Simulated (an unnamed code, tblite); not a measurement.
Cost and result up the ladder for [Co(mal)2]2- (C6H4CoO8²⁻) (19 atoms). The state is a doublet with charge -2. Geometry: r2SCAN-D4/def2-SVP.

```xyz
19

Co    0.0019    0.0019    0.0031
O    -0.9373    1.5381    0.6481
C    -1.9886    1.5026    1.3897
O    -2.5763    2.4920    1.8370
C    -2.5202    0.0894    1.7067
C    -1.4400   -0.8163    2.3115
O    -1.6107   -1.3457    3.4111
O    -0.3854   -0.9737    1.5776
H    -2.8338   -0.3637    0.7464
H    -3.3844    0.1569    2.3832
O     0.3888    0.9778   -1.5710
C     1.4397    0.8174   -2.3095
O     1.6074    1.3478   -3.4092
C     2.5204   -0.0916   -1.7106
C     1.9868   -1.5030   -1.3895
O     2.5704   -2.4943   -1.8380
O     0.9397   -1.5352   -0.6419
H     2.8412    0.3613   -0.7524
H     3.3804   -0.1618   -2.3922
```

The unnamed code on 2 threads of AMD EPYC 7R13 on a shared host and a share (18 GiB) of an NVIDIA H100 80GB HBM3; xTB runs through tblite. Times are rough, summed over both states, and most runs start from the orbitals of an earlier one. ωB97M-V/def2-TZVP serves as the yardstick here, not as an exact answer. The other state is a quartet at its own geometry.

The xTB rows come from tblite. Correlated methods freeze 19 core orbitals; core or outer-core shells of Co are correlated, in sets that lack core-valence functions. Single mean-field runs in def2-TZVP are fitted with def2-universal-jkfit. A multiply charged anion in the gas phase is held together partly by the finite basis.

Run but left out: HF/def2-TZVP, PBE-QIDH/def2-TZVP, MP2/def2-TZVP (doublet: ⟨S²⟩ 1.18 to 1.29, where a pure state has 0.75).

Correlated methods converge slowly with the basis.

xTB has no spin-polarisation term.

```json
{"level": "GFN2-xTB", "functions": "69", "wall time": "–", "quartet − doublet (eV)": "1.96", "difference from ωB97M-V/def2-TZVP (eV)": "2.22", "remarks": "–"}
{"level": "GFN1-xTB", "functions": "73", "wall time": "–", "quartet − doublet (eV)": "1.98", "difference from ωB97M-V/def2-TZVP (eV)": "2.24", "remarks": "–"}
{"level": "PBE-D4/def2-TZVP", "functions": "503", "wall time": "12 s", "quartet − doublet (eV)": "0.26", "difference from ωB97M-V/def2-TZVP (eV)": "0.52", "remarks": "HOMO above zero (doublet), HOMO above zero (quartet)"}
{"level": "BLYP-D4/def2-TZVP", "functions": "503", "wall time": "22 s", "quartet − doublet (eV)": "0.28", "difference from ωB97M-V/def2-TZVP (eV)": "0.54", "remarks": "HOMO above zero (doublet), HOMO above zero (quartet)"}
{"level": "PBE0-D4/def2-TZVP (with forces)", "functions": "503", "wall time": "25 s", "quartet − doublet (eV)": "-0.36", "difference from ωB97M-V/def2-TZVP (eV)": "-0.09", "remarks": "HOMO above zero (doublet), HOMO above zero (quartet), spin-contaminated (⟨S²⟩ 0.89) (doublet)"}
{"level": "RPA@PBE/def2-TZVP", "functions": "503", "wall time": "25 s", "quartet − doublet (eV)": "-0.11", "difference from ωB97M-V/def2-TZVP (eV)": "0.15", "remarks": "–"}
{"level": "r2SCAN-D4/def2-TZVP (with forces)", "functions": "503", "wall time": "43 s", "quartet − doublet (eV)": "-0.03", "difference from ωB97M-V/def2-TZVP (eV)": "0.23", "remarks": "HOMO above zero (doublet), HOMO above zero (quartet), spin-contaminated (⟨S²⟩ 0.92) (doublet)"}
{"level": "ωB97M-V/def2-TZVP", "functions": "503", "wall time": "57 s", "quartet − doublet (eV)": "-0.26", "difference from ωB97M-V/def2-TZVP (eV)": "0.00", "remarks": "–"}
```
